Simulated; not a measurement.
Values are calculated unless marked as measured or tabulated.
Ac49+, 40 electrons, occupied as [Kr] 4d4.

Level of theory: scalar-relativistic Kohn-Sham, PBE, spin-unpolarised, spherical densities, point nucleus (a radial shooting solver on a logarithmic mesh with Libxc functionals).

Energy parts (hartree):
total: -24003.0014
kinetic: 28159.4493
electron-nucleus: -56697.1897
Hartree: 4878.7751
exchange-correlation: -344.0360

Orbitals (lengths in bohr, moments of r in powers of bohr; r(90%) holds 90 % of the orbital's charge):
orbital  occ.  eigenvalue (hartree)  r(90%)       <r^4>  <1/r>
1s          2             -4027.461  0.0264   2.325e-07  116.0
2s          2             -817.3513  0.0938  0.00003228  27.32
2p          6             -700.6048  0.0909  0.00002853  23.17
3s          2             -269.1475   0.225    0.001091  10.20
3p          6             -236.2597   0.234    0.001250  9.034
3d         10             -207.1469   0.218   0.0009370  8.408
4s          2             -122.8872   0.440     0.01641  4.862
4p          6             -110.8868   0.463     0.02005  4.411
4d          4             -99.36001   0.470     0.02069  4.113

The highest occupied level is 4d at -2703.7 eV. Summed over all electrons, <r^2> = 1.901 bohr^2, which gives a Langevin (diamagnetic) susceptibility term of -1.51 x 10^-6 cm^3/mol.

Cost: the calculation behind this took 0.11 s of wall time on one thread (processor not recorded).
